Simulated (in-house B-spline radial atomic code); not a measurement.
Ionisation energies with and without relativity, with size and susceptibility from the Dirac run. Dirac energy differences include first-order Breit, QED and recoil terms. NIST's values go from ground level to ground level; the uncertainty of those that are theory runs from under 0.1 % in few-electron ions to several per cent in heavy many-electron ones. Computed with an all-electron radial atomic-structure program (B-spline basis): non-relativistic Hartree-Fock and Dirac-Hartree-Fock, averages of the configuration (point nuclei without relativity, finite nuclei with it).

| ion | configuration | configuration after | ionisation non-relativistic (eV) | ionisation Dirac Breit and QED (eV) | tabulated value (eV) | tabulated kind | radius at density 0.001 (bohr) | diamagnetic susceptibility (10⁻⁶ cm³/mol) |
| --- | --- | --- | --- | --- | --- | --- | --- | --- |
| F5+ | [He] 2s2 | [He] 2s1 | 153.87 | 154.01 | 157.1631 | measured | 1.915 | -1.2732 |
| Ar5+ | [Ne] 3s2 3p1 | [Ne] 3s2 | ? | ? | ? | measured | ? | ? |
| Xe5+ | [Kr] 4d10 5s2 5p1 | [Kr] 4d10 5s2 | 63.89 | 64.43 | 66.703 | measured | 3.227 | -20.699 |
| Am5+ | [Rn] 5f4 | [Rn] 5f3 | ? | ? | ? | tabulated theory | ? | ? |
| Cf5+ | [Rn] 5f7 | [Rn] 5f6 | 83.30 | 72.41 | 75 | tabulated theory | 3.104 | -33.376 |

(1) Fill in the row of Ar5+.

(2) Fill in the row of Am5+.

Answers

(1) ionisation non-relativistic (eV): 90.12; ionisation Dirac Breit and QED (eV): 90.15; tabulated value (eV): 91.29; radius at density 0.001 (bohr): 2.601; diamagnetic susceptibility (10⁻⁶ cm³/mol): -5.3744.

(2) ionisation non-relativistic (eV): 76.54; ionisation Dirac Breit and QED (eV): 66.84; tabulated value (eV): 67.9; radius at density 0.001 (bohr): 3.202; diamagnetic susceptibility (10⁻⁶ cm³/mol): -34.149.

Cost: 20 timed runs behind this took 0.02 to 2.8 s of wall time each (median 0.31 s), on one thread (processor not recorded).
